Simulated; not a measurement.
Born–Oppenheimer molecular dynamics of C$_{3}$H$_{5}$FO$_{3}$ (12 atoms, charge 0, multiplicity 1). It goes on from the last frame of an earlier run, with new velocities.

Level of theory: RKS PBE/STO-3G.

```
ensemble                      : NVE (velocity Verlet)
time step                     : 0.5 fs
steps asked                   : 166
starting velocities drawn for : 300 K
seed                          : 513074
```

Frames 5 fs apart, positions in Å, forces in eV/Å.

Velocities at 0.0 fs (Å/ps):

```
O 3.01 -7.84 -4.92
C -9.18 -0.97 4.86
C 3.60 -2.77 6.62
F 1.04 4.34 -1.88
O 2.73 1.53 -1.85
C -1.52 1.06 -0.01
O -1.83 3.78 -0.17
H 0.05 -23.35 23.25
H 7.86 -14.87 -9.76
H 6.76 -7.67 -2.31
H -19.78 12.06 -8.89
H 7.99 24.17 6.59
```

```xyz
12
Properties=species:S:1:pos:R:3:forces:R:3 time_fs=0.0 energy_less_start_eV=0.000 T=300
O -0.544 -2.018 -0.135 0.39 0.09 0.32
C 0.306 -1.265 0.819 -1.21 -0.47 -0.24
C 0.039 0.298 0.632 -0.12 -0.61 0.02
F -0.294 0.861 1.856 -0.18 0.43 -0.23
O 1.119 1.018 -0.110 0.93 0.31 0.37
C 0.093 1.479 -1.047 -0.85 -0.02 -1.15
O -0.961 0.543 -0.528 0.12 -0.38 0.87
H -0.780 -1.218 -0.772 -0.18 0.32 -0.05
H 1.384 -1.462 0.669 0.66 -0.02 -0.08
H 0.044 -1.553 1.875 0.07 0.02 -0.18
H -0.224 2.548 -0.907 0.08 0.28 0.05
H 0.288 1.301 -2.150 0.29 0.04 0.32
12
Properties=species:S:1:pos:R:3:forces:R:3 time_fs=5.0 energy_less_start_eV=0.069 T=247
O -0.525 -2.060 -0.152 -0.32 1.37 -0.06
C 0.263 -1.279 0.835 1.42 -1.23 -0.93
C 0.054 0.281 0.660 -0.47 0.33 -1.41
F -0.290 0.885 1.846 -0.15 0.36 0.17
O 1.138 1.028 -0.116 -0.14 0.12 0.39
C 0.076 1.492 -1.052 -0.20 0.72 0.01
O -0.968 0.558 -0.522 0.46 -0.85 0.94
H -0.836 -1.214 -0.741 0.03 -0.47 0.31
H 1.377 -1.504 0.640 -0.71 0.44 0.37
H 0.062 -1.597 1.886 -0.28 0.06 0.08
H -0.284 2.573 -0.935 0.38 -0.35 0.32
H 0.362 1.395 -2.131 -0.01 -0.51 -0.20
12
Properties=species:S:1:pos:R:3:forces:R:3 time_fs=10.0 energy_less_start_eV=0.107 T=218
O -0.509 -2.087 -0.167 -0.43 0.85 0.02
C 0.238 -1.313 0.835 0.09 -0.01 0.04
C 0.060 0.270 0.661 -0.58 0.85 -1.38
F -0.288 0.914 1.838 0.01 -0.07 -0.06
O 1.154 1.039 -0.117 -0.99 -0.13 0.32
C 0.057 1.512 -1.059 1.17 -0.91 0.49
O -0.969 0.561 -0.502 0.54 -0.71 0.58
H -0.900 -1.251 -0.690 -0.04 -0.07 -0.08
H 1.313 -1.474 0.676 1.09 -0.24 0.07
H 0.023 -1.624 1.898 -0.25 0.15 -0.26
H -0.274 2.566 -0.897 0.01 0.47 0.06
H 0.421 1.387 -2.128 -0.62 -0.18 0.21
12
Properties=species:S:1:pos:R:3:forces:R:3 time_fs=15.0 energy_less_start_eV=0.087 T=233
O -0.498 -2.102 -0.181 -0.42 0.61 -0.32
C 0.225 -1.348 0.833 1.73 1.06 -0.28
C 0.055 0.275 0.637 -0.21 0.46 -0.01
F -0.285 0.942 1.829 0.19 -0.53 -0.49
O 1.157 1.048 -0.112 -0.91 -0.29 0.14
C 0.057 1.520 -1.054 0.41 -0.37 1.42
O -0.961 0.553 -0.473 0.26 -0.12 -0.09
H -0.988 -1.288 -0.659 0.30 -0.11 0.10
H 1.374 -1.481 0.744 -1.13 -0.26 0.17
H -0.076 -1.623 1.875 -0.05 0.02 0.12
H -0.244 2.609 -0.853 0.15 -0.60 -0.40
H 0.358 1.332 -2.114 -0.32 0.12 -0.35
12
Properties=species:S:1:pos:R:3:forces:R:3 time_fs=20.0 energy_less_start_eV=0.105 T=219
O -0.492 -2.110 -0.198 0.02 0.38 -0.35
C 0.233 -1.362 0.827 -1.59 1.45 0.57
C 0.047 0.288 0.613 0.66 -0.54 1.50
F -0.281 0.963 1.814 0.21 -0.70 -0.50
O 1.147 1.054 -0.106 -0.06 -0.30 0.01
C 0.066 1.516 -1.028 -0.28 -1.26 -0.70
O -0.951 0.544 -0.447 -0.45 0.38 -0.73
H -1.027 -1.312 -0.635 0.23 0.05 0.04
H 1.306 -1.558 0.843 1.10 -0.40 -0.16
H -0.180 -1.609 1.857 0.26 0.22 -0.25
H -0.199 2.585 -0.880 -0.29 0.55 0.09
H 0.220 1.305 -2.137 0.19 0.16 0.47
12
Properties=species:S:1:pos:R:3:forces:R:3 time_fs=25.0 energy_less_start_eV=0.204 T=143
O -0.484 -2.113 -0.219 0.10 1.05 -0.07
C 0.226 -1.352 0.830 0.58 0.12 0.03
C 0.051 0.291 0.617 1.01 -1.00 1.37
F -0.274 0.976 1.793 0.09 -0.54 0.19
O 1.137 1.054 -0.099 0.73 -0.30 -0.07
C 0.068 1.495 -1.009 -1.40 0.91 -0.59
O -0.947 0.540 -0.430 -0.90 0.27 -0.78
H -1.035 -1.298 -0.618 0.22 -0.20 -0.07
H 1.333 -1.688 0.905 -1.18 0.67 -0.24
H -0.244 -1.556 1.821 0.00 -0.03 0.47
H -0.199 2.610 -0.896 0.02 -0.72 0.21
H 0.130 1.304 -2.105 0.73 -0.21 -0.45
12
Properties=species:S:1:pos:R:3:forces:R:3 time_fs=30.0 energy_less_start_eV=0.132 T=198
O -0.473 -2.103 -0.239 0.15 1.26 0.28
C 0.217 -1.336 0.836 -2.21 0.04 0.61
C 0.074 0.276 0.644 0.39 -0.40 -0.55
F -0.265 0.982 1.776 -0.07 -0.26 1.14
O 1.135 1.050 -0.094 0.61 -0.27 -0.21
C 0.046 1.482 -1.006 -0.02 -0.75 -1.18
O -0.955 0.539 -0.424 -0.61 -0.34 -0.22
H -1.020 -1.286 -0.636 0.10 -0.10 -0.09
H 1.229 -1.712 0.922 1.46 0.02 0.08
H -0.288 -1.503 1.847 0.25 -0.12 -0.40
H -0.215 2.550 -0.867 -0.30 0.75 0.05
H 0.193 1.271 -2.118 0.25 0.16 0.49
12
Properties=species:S:1:pos:R:3:forces:R:3 time_fs=35.0 energy_less_start_eV=0.125 T=204
O -0.459 -2.076 -0.255 -0.04 1.02 0.26
C 0.182 -1.323 0.850 1.45 -0.82 -0.22
C 0.103 0.254 0.663 -0.89 0.80 -1.38
F -0.258 0.984 1.772 -0.02 -0.28 1.25
O 1.143 1.042 -0.091 -0.06 -0.23 -0.42
C 0.022 1.464 -1.019 0.72 0.74 0.90
O -0.972 0.533 -0.423 0.05 -0.77 0.00
H -0.994 -1.266 -0.688 0.25 0.02 0.15
H 1.280 -1.676 0.942 -1.11 0.54 -0.03
H -0.299 -1.488 1.837 -0.28 -0.39 0.46
H -0.276 2.564 -0.839 0.21 -0.73 -0.48
H 0.318 1.263 -2.076 -0.29 0.11 -0.49
12
Properties=species:S:1:pos:R:3:forces:R:3 time_fs=40.0 energy_less_start_eV=0.126 T=203
O -0.444 -2.037 -0.266 -0.15 0.62 -0.11
C 0.162 -1.323 0.864 -0.77 0.02 0.45
C 0.115 0.246 0.657 -1.93 1.18 -0.24
F -0.250 0.983 1.782 0.18 -0.48 0.56
O 1.150 1.031 -0.095 -0.50 -0.10 -0.53
C 0.014 1.452 -1.023 1.49 -0.86 -0.25
O -0.989 0.517 -0.421 0.71 -0.55 -0.09
H -0.939 -1.206 -0.722 0.28 -0.04 0.33
H 1.218 -1.563 0.965 1.23 -0.70 0.19
H -0.343 -1.544 1.870 0.26 0.13 -0.63
H -0.311 2.501 -0.897 -0.10 0.86 0.08
H 0.368 1.281 -2.092 -0.68 -0.09 0.23
12
Properties=species:S:1:pos:R:3:forces:R:3 time_fs=45.0 energy_less_start_eV=0.036 T=273
O -0.429 -1.991 -0.276 -0.04 0.16 -0.09
C 0.144 -1.325 0.883 2.35 0.03 -0.69
C 0.091 0.260 0.647 -1.32 0.37 1.19
F -0.241 0.976 1.800 0.13 -0.31 0.12
O 1.149 1.018 -0.107 -0.60 -0.09 -0.46
C 0.030 1.433 -1.027 -0.32 0.89 -0.10
O -0.995 0.493 -0.422 0.96 0.22 -0.36
H -0.842 -1.116 -0.713 -0.13 -0.04 -0.15
H 1.272 -1.559 1.016 -1.12 -0.11 -0.08
H -0.363 -1.588 1.830 -0.34 0.06 0.67
H -0.336 2.526 -0.947 0.48 -0.75 0.32
H 0.283 1.272 -2.101 -0.04 -0.42 -0.37
12
Properties=species:S:1:pos:R:3:forces:R:3 time_fs=50.0 energy_less_start_eV=0.006 T=296
O -0.414 -1.943 -0.288 -0.11 0.19 -0.49
C 0.155 -1.326 0.894 -1.44 0.44 0.19
C 0.043 0.281 0.658 0.80 -0.71 1.08
F -0.230 0.965 1.821 -0.24 0.24 0.37
O 1.140 1.004 -0.125 -0.46 -0.30 0.04
C 0.043 1.423 -1.038 -0.53 -1.27 -1.18
O -0.988 0.472 -0.427 0.31 0.99 -0.38
H -0.785 -1.032 -0.736 0.01 -0.75 0.20
H 1.197 -1.605 1.064 1.19 -0.25 0.12
H -0.418 -1.597 1.859 0.38 0.41 -0.65
H -0.283 2.472 -0.927 -0.15 0.87 0.17
H 0.177 1.185 -2.145 0.25 0.14 0.51
12
Properties=species:S:1:pos:R:3:forces:R:3 time_fs=55.0 energy_less_start_eV=0.115 T=212
O -0.399 -1.899 -0.303 0.44 -1.52 0.14
C 0.155 -1.320 0.904 0.76 0.47 -0.90
C 0.010 0.290 0.688 2.20 -0.91 -0.47
F -0.222 0.958 1.847 -0.53 0.67 0.78
O 1.125 0.985 -0.142 -0.11 -0.53 0.58
C 0.043 1.398 -1.064 -1.03 0.44 0.79
O -0.977 0.465 -0.437 -0.55 1.14 -0.06
H -0.755 -1.027 -0.754 -0.27 0.43 -0.04
H 1.239 -1.669 1.115 -0.96 0.65 -0.32
H -0.431 -1.538 1.815 -0.45 -0.33 0.72
H -0.233 2.505 -0.886 0.04 -0.79 -0.59
H 0.131 1.118 -2.134 0.46 0.29 -0.62
```

Of the whole run (83 fs, mean temperature of the second half 257 K): The conserved energy stayed within 0.15 meV per atom of its start (net change 0.073 meV per atom), so the integration is sound. A run of 0.083 ps of so small a system gives no equilibrium averages. Limits of this set-up: minimal basis.

Time of the run: 14 min on 1 thread of Arm Neoverse N1, on a shared host, peak memory 0.11 GiB.
